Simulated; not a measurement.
Reaction (ligand exchange at a B–C bond): `C[CH]([AlH2])BF` + CH₃NH₂ → `CNBF` + `C[CH2][AlH2]`

Isolated molecules relaxed with PBE0-D4/def2-TZVP; ΔE leaves out vibrations. CCSD(T)/CBS is the MP2 limit (def2-TZVPP, def2-QZVPP) plus CCSD(T) − MP2 in def2-TZVPP, frozen cores. This one scheme is used for every species. Functionals use def2-TZVPP. Each species was taken in one conformer, which may not be the lowest.

`C[CH]([AlH2])BF`:

```xyz
12

C    -0.816    0.196   -1.221
C    -0.244    0.314    0.191
Al    1.736    0.223    0.211
B    -0.694   -0.672    1.259
F    -1.238   -1.845    0.912
H    -0.812   -0.844   -1.553
H    -0.258    0.773   -1.963
H    -1.854    0.539   -1.257
H    -0.309    1.334    0.611
H     2.545    0.554    1.534
H     2.474   -0.077   -1.160
H    -0.529   -0.495    2.438
```

CH₃NH₂:

Cartesian coordinates in Å:
```
C 0.405 0.206 0.341
N -0.738 -0.013 -0.529
H 1.017 -0.684 0.548
H 0.061 0.604 1.298
H 1.057 0.963 -0.102
H -1.362 -0.704 -0.131
H -0.440 -0.373 -1.426
```

`CNBF`:

```xyz
9

C     0.658    0.467    0.825
N     0.233   -0.018   -0.465
B    -0.998   -0.588   -0.757
F    -1.250   -0.994   -2.009
H     0.892    1.535    0.799
H    -0.145    0.315    1.546
H     1.542   -0.067    1.187
H     0.911    0.077   -1.206
H    -1.842   -0.727    0.081
```

`C[CH2][AlH2]`:

Z-matrix (Å, degrees):
```
C
C 1 1.528
H 1 1.093 2 111.7
H 1 1.094 2 112.2 3 120.4
H 1 1.093 2 111.7 3 -119.2
Al 2 1.958 1 116.9 3 59.6
H 2 1.099 1 110.4 3 -177.4
H 2 1.099 1 110.4 3 -63.2
H 6 1.592 2 121.0 1 -0.5
H 6 1.592 2 119.8 1 179.5
```

| level | ΔE (eV) |
| --- | --- |
| PBE0 | -1.10 |
| CCSD/def2-TZVPP | -1.12 |
| HF/CBS(def2) | -1.22 |
| CCSD/CBS(def2) | -1.10 |

(1) What does CCSD(T)/CBS give? (Best estimate.)

Largest T1 diagnostic among the species: 0.012.

## Answers

(1) The calculation gave: -1.08 eV. The listed levels differ from it by -0.02, -0.04, -0.14, -0.02 eV.

In def2-TZVPP, CCSD(T) changes the Hartree–Fock value by +0.13 eV (the triples alone add +0.02 eV) and MP2 changes it by +0.13 eV. The D4 term adds +0.04 eV with B3LYP and +0.02 eV with PBE0; it sums over pairs of atoms, weighted by their polarisabilities, and B3LYP, whose exchange is more repulsive, gets the larger term.

B3LYP here is the variant with VWN-RPA as its local correlation; programs differ in this.

CCSD(T)/CBS has its own doubt, a few kJ/mol and more with outer-core shells, so smaller differences from it don't rank the levels.

Wall-clock times of runs on species here (7 to 12 atoms): PBE0-D4/def2-TZVPP single point (4 runs), 1.1 to 2.3 s each on 2 to 4 threads; CCSD(T)/def2-QZVPP single point, 10 s on one NVIDIA H100 GPU, with 2 threads; MP2/def2-QZVPP single point (3 runs), 4.9 to 17 s each on 2 to 4 threads; CCSD(T)/def2-TZVPP single point (4 runs), 3.8 to 93 s each on 2 to 4 threads, plus one NVIDIA H100 GPU for one of the runs; PBE0-D4/def2-TZVP relaxation (4 runs), 4.4 to 44 s each on 2 to 4 threads; PBE0-D4/def2-TZVP vibrational analysis (3 runs), 25 s to 1.8 min each on 2 threads. The processor was AMD EPYC 7R13 (where recorded). Some hosts and some GPUs were shared with other jobs. The program was a development build.
